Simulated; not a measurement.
Values are calculated unless marked as measured or tabulated.
Neutral oganesson, configuration [Rn] 5f14 6d10 7s2 7p6 (a chosen configuration; the ground configuration is not known). Code: a radial shooting solver on a logarithmic mesh with Libxc functionals. Model: scalar-relativistic Kohn-Sham, HCTH/407, spin-polarised, spherical densities, point nucleus.

Local quantities along the radius. ELF = 1/(1 + alpha^2) is the electron localisation function; alpha = (tau - tau_W)/tau_unif compares the Pauli kinetic energy density with that of the uniform gas (summed over spins); 4 pi r^2 rho is in e/bohr. tau is taken from the large components.

| r (bohr) | ELF | alpha | 4 pi r^2 rho |
|---|---|---|---|
| 0.0009413 | 1.000 | 0.01516 | 98.40 |
| 0.001286 | 1.000 | 0.02175 | 123.6 |
| 0.001757 | 0.999 | 0.03294 | 150.3 |
| 0.002419 | 0.997 | 0.05435 | 175.6 |
| 0.003305 | 0.991 | 0.09724 | 192.6 |
| 0.004552 | 0.962 | 0.1978 | 196.1 |
| 0.006219 | 0.840 | 0.4365 | 183.8 |
| 0.008564 | 0.520 | 0.9608 | 163.4 |
| 0.0117 | 0.329 | 1.428 | 157.1 |
| 0.01598 | 0.459 | 1.086 | 184.4 |
| 0.02201 | 0.713 | 0.6352 | 234.8 |
| 0.03007 | 0.742 | 0.5904 | 251.2 |
| 0.04141 | 0.471 | 1.059 | 213.2 |
| 0.05657 | 0.379 | 1.279 | 204.6 |
| 0.07791 | 0.664 | 0.7119 | 250.3 |
| 0.1064 | 0.572 | 0.8658 | 220.3 |
| 0.1454 | 0.362 | 1.329 | 176.2 |
| 0.2002 | 0.678 | 0.6891 | 200.0 |
| 0.2736 | 0.499 | 1.001 | 129.6 |
| 0.3767 | 0.396 | 1.236 | 85.31 |
| 0.5147 | 0.641 | 0.7490 | 82.78 |
| 0.7088 | 0.447 | 1.113 | 47.45 |
| 0.9683 | 0.528 | 0.9464 | 28.51 |
| 1.323 | 0.515 | 0.9697 | 15.85 |
| 1.822 | 0.456 | 1.092 | 7.623 |
| 2.489 | 0.604 | 0.8092 | 3.860 |
| 3.427 | 0.610 | 0.8004 | 1.444 |
| 4.682 | 0.308 | 1.499 | 0.3222 |
| 6.448 | 0.036 | 5.210 | 0.03393 |
| 8.809 | 0.001 | 41.87 | 0.001083 |

On this mesh the ELF has minima near r = 0.012, 0.048, 0.15, 0.32, 0.71, 1.8 bohr, which separate the shells, and maxima near 0.026 (0.76), 0.091 (0.69), 0.20 (0.68), 0.51 (0.64), 1.1 (0.56), 2.9 (0.65).

Time and hardware: the calculation behind this took 0.43 s of wall time on one thread of Arm Neoverse V2. The host was shared with other jobs, which can slow a run.
